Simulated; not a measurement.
Reactions of CH7NSeSi, SMILES `NC([SiH3])[SeH]`.

Calculated with an electronic-structure code (gas phase, PBE0-D4/def2-TZVP geometries, no zero-point term in ΔE). CCSD(T)/CBS is the MP2 limit (def2-TZVPP, def2-QZVPP) plus CCSD(T) − MP2 in def2-TZVPP, frozen cores. This one scheme is used for every species, atoms too. DFT in def2-TZVPP. No spin–orbit coupling; open shells (•) take unrestricted orbitals. Spin–orbit coupling would lower the free atoms: a little for C, Si; clearly for Se. Elements past krypton have def2 core potentials. Bonds to Sb, Se are less sure, by a few kJ/mol each and by 10 to 20 or more in all where they break to atoms, as the def2 sets lack core-valence functions. Scalar relativity is left out up to krypton. Each species was taken in one conformer, which may not be the lowest.

```tsv
reaction	PBE-D4 (kcal/mol)	PBE0-D4 (kcal/mol)	ωB97M-V (kcal/mol)
`NC([SiH3])[SeH]` + `[CH3][SbH2]` → `[SiH3][CH2][SbH2]` + `NC[SeH]`	-3.3	-4.1	-4.0
`NC([SiH3])[SeH]` + `C=CN=C` → `C=C/N=C\[SeH]` + `NC[SiH3]`	-6.3	-5.4	-4.3
`NC([SiH3])[SeH]` + H–F → `FC([SiH3])[SeH]` + NH₃	1.1	2.3	0.8
`NC([SiH3])[SeH]` + CH₃OH → `COC(N)[SiH3]` + H₂Se	2.7	2.8	1.7
`NC([SiH3])[SeH]` → C• + 7 H• + N• + Se• + Si•	840.1	826.8	830.4
`NC([SiH3])[SeH]` + `CC(N)N` → `CC(N)N[SiH3]` + `NC[SeH]`	-11.9	-13.0	-13.9
`NC([SiH3])[SeH]` + `CC(O)F` → `CC(O)(F)[SeH]` + `NC[SiH3]`	-0.1	0.3	-0.3
`NC([SiH3])[SeH]` → `NC[SeH]` + `[SiH2]`	54.9	56.1	52.3
`NC([SiH3])[SeH]` + `[SeH][SiH]([SeH])[SeH]` → `[SeH][Si]([SeH])([SeH])[SeH]` + `NC[SiH3]`	-25.9	-26.8	-25.9
`NC([SiH3])[SeH]` + `N=C=CF` → `N=C=C(F)[SeH]` + `NC[SiH3]`	-2.8	-2.3	-1.8
```

Q: Give the CCSD(T)/CBS values in the same order. (Best estimate.)

A: The calculation gave: -4.3, -3.7, 3.3, 3.8, 831.6, -13.4, 0.6, 53.6, -25.9, -0.7 kcal/mol.

Largest T1 diagnostic: 0.014, for `N=C=CF`.

Wall-clock times of runs on species here (2 to 15 atoms): PBE-D4/def2-TZVPP single point (22 runs), 0.2 to 11 s each on 2 to 4 threads, plus one NVIDIA H100 GPU for one of the runs; PBE0-D4/def2-TZVP vibrational analysis (14 runs), 0.9 s to 3.9 min each on 2 threads, plus one NVIDIA H100 GPU for one of the runs. They ran on various AMD EPYC, Arm Neoverse and Intel Xeon processors (where recorded). Some hosts and some GPUs were shared, and the program was a development build.
